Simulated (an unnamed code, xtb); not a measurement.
**Isomers of C4H4BF3O in order of energy**

6 gas-phase structures of C4H4BF3O, from a drawn sample of its isomers (lower ones may exist). Each was relaxed with GFN2-xTB; where two conformers were screened, the lower at r2SCAN-D4/def2-SVP is listed:

A. a singlet given by its coordinates
B. `O=C1C[C@@H](F)[C@@H]1B(F)F`, a singlet
C. `O=C1C[C@@H](B(F)F)[C@@H]1F`, a singlet
D. `CC(=O)/C=C(/F)B(F)F`, a singlet
E. `O=C/C(=C/CF)B(F)F`, a singlet
F. `O=C1[C@@H](B(F)F)C[C@@H]1F`, a singlet

A (Å):

```tsv
atom	x (Å)	y (Å)	z (Å)
C	-3.0902	1.2566	0.1029
C	-1.8377	0.5486	-0.2527
C	-1.6548	-0.1045	-1.5145
C	-0.4222	-0.6616	-1.5274
B	0.3311	-0.3513	-0.0903
F	0.0410	-1.3367	-2.5602
F	0.5335	-1.4296	0.7001
F	1.3938	0.4822	-0.1627
O	-0.8852	0.4898	0.5599
H	-2.9738	1.7877	1.0433
H	-3.3675	1.9472	-0.6914
H	-3.8938	0.5261	0.1978
H	-2.3983	-0.1228	-2.2912
```

Close contacts (Å): C1–C2 1.48, C2–C3 1.43, C2–O9 1.25, C3–C4 1.35, C4–B5 1.65, C4–F6 1.32, B5–F7 1.35, B5–F8 1.35, B5–O9 1.62, C1–H10 1.09, C1–H11 1.09, C1–H12 1.09, C3–H13 1.08.

Question: Estimate their order in r2SCAN-D4/def2-SVP energy at these geometries, lowest first.

Answer: Calculated order at r2SCAN-D4/def2-SVP: A (0.0), B (19.2), D (22.7), F (23.0), E (24.5), C (25.0) kcal/mol. Less than 1 kcal/mol parts D and F; E and C, so the order within those pairs means little.

Energies above the lowest of each column, in kcal/mol; the last columns are at B3LYP-D3(BJ)/def2-SVP geometries and were run for some of them only (a dash: not run or not comparable):

```
structure  GFN2-xTB  HF/STO-3G  r2SCAN-D4/def2-SVP  B3LYP-D3(BJ)/def2-SVP  CCSD(T)/def2-SVP + ΔMP2/def2-TZVPP
        A       0.0        0.0                 0.0                    0.0                                 0.0
        B       3.6        6.3                19.2                   18.4                                14.1
        D      18.3       28.3                22.7                   19.1                                16.2
        F       8.5        8.6                23.0                      –                                   –
        E      22.2       34.8                24.5                      –                                   –
        C      10.6        9.6                25.0                      –                                   –
```

Every level run on A puts it lowest or level with the lowest. Flexible structures stand in one conformer each, not always the lowest. Frequencies (GFN2-xTB) were run for A, B, D alone. ΔMP2 is the change of the MP2 energy from the smaller to the larger basis.

Over these structures GFN2-xTB departs from r2SCAN-D4/def2-SVP by 6.3 kcal/mol on average once a common shift is removed. The r2SCAN-D4/def2-SVP energy: about 2.3 s on a shared host (unnamed code).

Hardware used for the timed runs behind this: 4 threads of Arm Neoverse V1. The machines were shared, and the unnamed code was a development build.
